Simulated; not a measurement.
```yaml
crystal:
  periodic: [false, false, false]
  atoms:
    - {symbol: N, position_ang: [0.618172, 1.794712, 0.655327]}
    - {symbol: Si, position_ang: [0.719621, 0.129117, 0.374877]}
    - {symbol: F, position_ang: [1.993590, -0.583325, 1.031130]}
    - {symbol: C, position_ang: [-0.844756, -0.827186, 0.491053]}
    - {symbol: Ge, position_ang: [-0.231965, -0.798468, -1.476535]}
    - {symbol: H, position_ang: [0.252600, 2.156540, 1.521948]}
    - {symbol: H, position_ang: [1.234394, 2.447714, 0.200962]}
    - {symbol: H, position_ang: [-0.812629, -1.826547, 0.920173]}
    - {symbol: H, position_ang: [-1.781537, -0.318709, 0.705242]}
    - {symbol: H, position_ang: [-1.176742, -0.030059, -2.405198]}
    - {symbol: H, position_ang: [0.094553, -2.200792, -1.998178]}
basis:
  gaussian: {orbitals: def2-SVPD, point_charges: [{charge: 2.00, position_ang: [5.461, -0.279, -0.642]}]}
magnetization: {spin_polarized: true, initial_magnetization: 2}
hamiltonian: {xc: {name: HF}}
correlation: {active_space: {window: {electrons: 2, orbitals: 1}}}
```

```sh
$ dft run in.yaml --threads 4 --pin off --events-out ev --progress --plain --max-ram 10444MiB
```

(1) How does the program answer? (Estimate.)

Results:

(1) The program gave: The program refused the input.
```
Error: invalid value for `correlation.active_space`: it starts from restricted Hartree–Fock orbitals; set hamiltonian.xc: hf without magnetization.spin_polarized
```
